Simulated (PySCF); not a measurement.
**How methods differ on the fine-structure interval of Db(4+)**

Db(4+) [Rn] 5f14 6d1 [6d3/2^1, M_J = 3/2] → Db(4+) [Rn] 5f14 6d1 [6d5/2^1, M_J = 5/2], as a difference of total energies. Calculation: PySCF 2.14, in dyall-v2z (26s23p16d12f, 259 functions); the two-component X2C-1e Hamiltonian. Correlated levels: [Xe] 4f14 5d10 5f14 frozen; the 214 highest virtual spinors dropped. "Screened" scales the spin-orbit matrix elements by Boettger's factors to mimic the two-electron term; Breit and QED terms are absent.

```tsv
method	fine-structure interval (cm⁻¹)
GHF (screened spin-orbit)	11703
GMP2 (screened spin-orbit)	12321
GHF (bare spin-orbit)	13090
```
